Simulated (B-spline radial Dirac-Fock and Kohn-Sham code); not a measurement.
**Dipole and non-dipole photoemission parameters of At⁵⁺ 5d5/2**

System: the At⁵⁺ ion, [Xe] 4f14 5d10 6s2; threshold 101.4 eV (orbital energy of the model). Level of theory: Dirac-Hartree-Slater photoionisation with a Latter tail; cross sections with all multipoles, angular parameters from the dipole term and its interference with E2; a radial atomic solver.

The run's input, task.json:

```json
{"items": [{
  "Z": 85,
  "q": 5,
  "cfg": [[1, 0, 2], [2, 0, 2], [2, 1, 6], [3, 0, 2], [3, 1, 6], [3, 2, 10], [4, 0, 2], [4, 1, 6], [4, 2, 10], [4, 3, 14], [5, 0, 2], [5, 1, 6], [5, 2, 10], [6, 0, 2]],
  "A": 210,
  "rrms": 5.5391,
  "do": "xps",
  "hv": [60, 74.0, 80, 82.7, 94.5, 100, 114.0, 134.0, 168.0, 176.0, 190.0, 219.0, 290.0, 300, 739.0, 748.0, 756.0, 898.0, 1486.9, 1630.0, 2280.0, 3040.0, 4000, 4550.0, 5280.0, 5460.0, 8047.8, 9000.0, 10800.0, 12000]
}]}
```

Run with: `python xray2_run.py task.json out`

For linearly polarised light dσ/dΩ = σ/(4π) [1 + β P₂(cos θ) + (δ + γ cos²θ) sin θ cos φ], with θ from the polarisation vector and φ the angle between the beam and the projection of the electron momentum on the plane normal to the polarisation.

| hν (eV) | σ (kb) | β | γ | δ |
| --- | --- | --- | --- | --- |
| 114 | 1740 | 1.501 | -0.145 | 0.012 |
| 134 | 814 | 1.895 | 0.009 | 0.021 |
| 168 | 270 | 1.699 | 0.448 | -0.027 |
| 176 | 219 | 1.481 | 0.520 | -0.042 |
| 190 | 163 | 0.985 | 0.558 | -0.062 |
| 219 | 116 | -0.051 | 0.346 | -0.055 |
| 290 | 106 | -0.565 | -0.087 | 0.047 |
| 300 | 107 | -0.515 | -0.089 | 0.054 |
| 739 | 79.7 | 0.932 | 0.203 | 0.016 |
| 748 | 78.7 | 0.943 | 0.200 | 0.015 |
| 756 | 77.8 | 0.952 | 0.197 | 0.015 |
| 898 | 63.9 | 1.084 | 0.140 | 0.006 |
| 1486.9 | 30.2 | 1.320 | -0.026 | 0.003 |
| 1630 | 25.7 | 1.344 | -0.039 | 0.004 |
| 2280 | 13.5 | 1.394 | -0.012 | 0.015 |
| 3040 | 7.22 | 1.398 | 0.111 | 0.027 |
| 4000 | 3.76 | 1.374 | 0.309 | 0.044 |
| 4550 | 2.71 | 1.354 | 0.427 | 0.053 |
| 5280 | ? | ? | ? | ? |
| 5460 | 1.68 | 1.318 | 0.615 | 0.069 |
| 8047.8 | 0.562 | 1.214 | 1.076 | 0.116 |
| 9000 | 0.403 | 1.178 | 1.219 | 0.134 |
| 10800 | 0.230 | 1.116 | 1.456 | 0.168 |
| 12000 | 0.165 | 1.078 | 1.593 | 0.190 |

Q: Give the values at 5280 eV.

A: σ = 1.84 kb, β = 1.325, γ = 0.579, δ = 0.066.

Values without a named source are computed, but for edge energies of neutral atoms, which are taken from tables.
